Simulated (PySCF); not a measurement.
C6H11N2: g tensor and hyperfine couplings

C6H11N2 (doublet state).
Z-matrix (Å and degrees, GFN2-xTB geometry), rows numbered from 1:
```
C 
C   1  1.3199
C   2  1.4936  1  124.41
C   3  1.5563  2  111.70  1   119.06
N   4  1.3954  3  116.09  2    72.84
C   4  1.5460  3  105.88  2   -56.74
N   6  1.2427  4  128.10  3   137.55
C   7  1.4125  6  124.32  4    -0.52
H   1  1.0764  2  122.06  3  -179.41
H   1  1.0780  2  121.68  3     1.30
H   2  1.0833  1  119.77  3   179.17
H   3  1.0936  2  109.96  1  -121.90
H   3  1.0915  2  110.12  1    -2.37
H   4  1.1060  3  108.82  2  -166.15
H   5  1.0183  4  111.16  3   -31.17
H   6  1.0826  4  113.81  3   -43.79
H   8  1.0900  7  109.09  6   120.10
H   8  1.0901  7  109.30  6  -120.85
H   8  1.1234  7  108.52  6     0.18
```

The hyperfine couplings belong to this conformer and change with its torsions.

Identity: `C=CC[C@H]([NH])/C=N\C` [radical].

The calculation used PySCF 2.14.0, UKS B3LYP, pcH-1 on C H N, non-relativistic, mean-field spin-orbit, GIAO. One conformer (not necessarily the lowest) at the GFN2-xTB geometry, without solvent, vibrations or thermal averaging. The geometry wasn't refined by DFT: couplings that depend on bond lengths, twists or pyramidal angles can differ widely from those at the functional's own minimum. No stability test was run, so a lower SCF solution isn't excluded.

```
g1, g2, g3   : 2.00195, 2.00333, 2.00553
g_iso        : 2.00361
Form of g    : rhombic: the two nearest values differ by 39 % of g3 − g1
⟨S²⟩         : 0.7548 (exact 0.7500)
Total energy : -344.66684 Eh
```

Isotropic coupling and dipolar principal values T1 to T3, in 10⁻⁴ cm⁻¹; ρ(0) is the spin density at the nucleus (1 × 10⁻⁴ cm⁻¹ = 2.998 MHz):

| atom | isotope | a_iso | T1 | T2 | T3 | Mulliken spin population | ρ(0) (bohr⁻³) |
| --- | --- | --- | --- | --- | --- | --- | --- |
| C1 | 13C | 0.2 | -0.2 | 0.0 | 0.2 | 0.00 | 0.0006 |
| C2 | 13C | -0.5 | -0.2 | -0.1 | 0.3 | 0.00 | -0.0012 |
| C3 | 13C | 7.6 | -1.2 | -1.1 | 2.3 | 0.03 | 0.0204 |
| C4 | 13C | -9.8 | -1.7 | 0.7 | 1.0 | -0.06 | -0.0260 |
| N5 | 14N | 9.8 | -12.5 | -12.2 | 24.7 | 0.80 | 0.0913 |
| C6 | 13C | 5.2 | -3.5 | -2.9 | 6.5 | 0.05 | 0.0137 |
| N7 | 14N | 5.1 | -1.6 | -1.5 | 3.0 | 0.08 | 0.0477 |
| C8 | 13C | 4.3 | -4.3 | -3.9 | 8.1 | 0.09 | 0.0114 |
| H9 | 1H | -0.1 | -0.2 | -0.2 | 0.4 | 0.00 | -0.0001 |
| H10 | 1H | -0.1 | -0.2 | -0.2 | 0.4 | 0.00 | -0.0001 |
| H11 | 1H | 0.3 | -0.8 | -0.6 | 1.4 | 0.00 | 0.0002 |
| H12 | 1H | -1.1 | -1.5 | -0.7 | 2.2 | 0.00 | -0.0008 |
| H13 | 1H | 2.2 | -0.9 | -0.4 | 1.3 | 0.00 | 0.0015 |
| H14 | 1H | 16.2 | -1.7 | -1.3 | 3.0 | 0.02 | 0.0109 |
| H15 | 1H | -16.5 | -14.7 | -2.8 | 17.4 | -0.03 | -0.0111 |
| H16 | 1H | 15.0 | -1.6 | -0.5 | 2.1 | 0.02 | 0.0100 |
| H17 | 1H | 4.2 | -1.9 | -0.5 | 2.4 | 0.00 | 0.0028 |
| H18 | 1H | 0.7 | -1.9 | -0.5 | 2.3 | 0.00 | 0.0004 |
| H19 | 1H | 7.4 | -8.2 | -6.2 | 14.4 | -0.02 | 0.0049 |

Largest spin populations (Mulliken): N5 (+0.80), C8 (+0.09) and N7 (+0.08). N5 is the only atom above +0.15.

Under fast tumbling the dipolar parts average out, and these isotropic splittings remain (the largest six): 1 × 1H (H15, I = 1/2, 2 lines) with 1.77 mT, 1 × 1H (H14, I = 1/2, 2 lines) with 1.74 mT, 1 × 1H (H16, I = 1/2, 2 lines) with 1.60 mT, 1 × 14N (N5, I = 1, 3 lines) with 1.05 mT, 1 × 14N (N7, I = 1, 3 lines) with 0.55 mT and 3 × 1H (H17/H18/H19, I = 1/2, 4 lines) with 0.43 mT.

Nuclei that the bonding pattern makes equivalent are averaged, as if the motion that swaps them (rotation, inversion, ring flip) were fast. The three 1H nuclei of mean +12.2 MHz run from 2.0 to 22.0 MHz in the frozen geometry.

The 13C coupling of C4 (-29.2 MHz) shows only in satellite lines or after enrichment, since that isotope makes up about 1.07 % of natural carbon.

Examples of negative spin density at the nucleus (bohr⁻³): C4 (-0.0260), H15 (-0.0111) and C2 (-0.0012).

Timing: the PySCF run behind this (19 atoms in its input) took 93 s of wall time on one thread of Arm Neoverse V1, with a peak memory of 1 GiB. The host was shared with other jobs, which can slow a run.
